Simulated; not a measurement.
`C[CH](F)[GeH3]` + `[SiH3][SiH2]S` → `[SiH3][SiH2][S][GeH3]` + `CCF`  (ligand exchange at a Ge–C bond)

Gas-phase electronic energies from the program, PBE0-D4/def2-TZVP geometries. CCSD(T)/CBS is the MP2 limit (def2-TZVPP, def2-QZVPP) plus CCSD(T) − MP2 in def2-TZVPP, frozen cores. Functionals use def2-TZVPP. For Ge outer-core shells are correlated without core-valence functions, which leaves a few kJ/mol of doubt a bond. Scalar relativity is left out up to krypton. One conformer a species, not always the lowest.

```tsv
level	ΔE (kJ/mol)
PBE0-D4	-88.0
PBE	-80.4
SCS-MP2/def2-TZVPP	-86.0
HF/def2-QZVPP	-92.3
```

(1) What does CCSD(T)/CBS give? (Best estimate.)

Largest T1 diagnostic among the species: 0.012.

## Answers

(1) The program gave: -83.4 kJ/mol. The listed levels differ from it by -4.6, 3.0, -2.6, -8.9 kJ/mol.

The D4 term adds −5.0 kJ/mol with B3LYP and −3.0 kJ/mol with PBE0; it sums over pairs of atoms, weighted by their polarisabilities, and B3LYP, whose exchange is more repulsive, gets the larger term. In def2-TZVPP, CCSD(T) changes the Hartree–Fock value by +9.7 kJ/mol (the triples alone add −0.3 kJ/mol) and MP2 changes it by +4.5 kJ/mol. From PBE to PBE0 (25 % exact exchange), in def2-TZVPP and without D4, ΔE moves by −4.6 kJ/mol.

CCSD(T)/CBS has its own doubt, a few kJ/mol and more with outer-core shells, so smaller differences from it don't rank the levels.

B3LYP here is the variant with VWN-RPA as its local correlation; programs differ in this.

Wall times of runs on species here (8 to 12 atoms): PBE0-D4/def2-TZVPP single point (4 runs), 1.6 to 5.5 s each; PBE0-D4/def2-TZVP relaxation (4 runs), 9.5 to 32 s each; CCSD(T)/def2-TZVPP single point (4 runs), 9.5 s to 5 min each; PBE0-D4/def2-TZVP vibrational analysis (3 runs), 30 s to 2 min each. They ran on 2 to 4 threads of Arm Neoverse V1 or Arm Neoverse V2 (where recorded). Some hosts were shared, and the program was a development build.
